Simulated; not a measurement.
Reactions of `[BH2][Zn][SiH2][ZnH]`.

Isolated molecules relaxed with PBE0-D4/def2-TZVP; ΔE leaves out vibrations. CBS: MP2 limit from def2 TZ/QZ plus the TZ coupled-cluster correction, frozen cores. This one scheme is used for every species. For Ge outer-core shells are correlated without core-valence functions, which leaves a few kJ/mol of doubt a bond. Scalar relativity is left out up to krypton. Each species was taken in one conformer, which may not be the lowest.

Order these by ΔE at CCSD(T)/CBS, lowest first. (Estimate.)
A. `[BH2][Zn][SiH2][ZnH]` + `O[SiH2][SiH3]` → `[BH2][Zn][SiH3]` + `O[SiH2][SiH2][ZnH]`
B. `[BH2][Zn][SiH2][ZnH]` + `[NH2][AlH2]` → `[BH2][Zn][NH2]` + `[AlH2][SiH2][ZnH]`
C. `[BH2][Zn][SiH2][ZnH]` + NH₃ → `[NH2][ZnH]` + `[BH2][Zn][SiH3]`
D. `[BH2][Zn][SiH2][ZnH]` + `O[SiH2]F` → `[BH2][Zn][SiH3]` + `F[SiH2][O][ZnH]`
E. `[BH2][Zn][SiH2][ZnH]` + `CC[SiH2]O` → `O[SiH2][SiH2][ZnH]` + `[BH2][Zn][CH2]C`
F. `[BH2][Zn][SiH2][ZnH]` + `[OH][GeH3]` → `[ZnH][O][GeH3]` + `[BH2][Zn][SiH3]`

D (-12.1 kcal/mol), F (-7.6 kcal/mol), A (+1.3 kcal/mol), C (+3.6 kcal/mol), E (+15.1 kcal/mol), B (+20.9 kcal/mol).

Largest T1 diagnostic: 0.016, for `[NH2][ZnH]`.

Wall times of runs on species here: PBE0-D4/def2-TZVP vibrational analysis (14 runs), 7.5 s to 3 min each. They ran on 2 to 4 threads of various AMD EPYC, Arm Neoverse and Intel Xeon processors (where recorded), plus one NVIDIA H100 GPU for one of the runs. Some shared hosts and GPUs; development build.
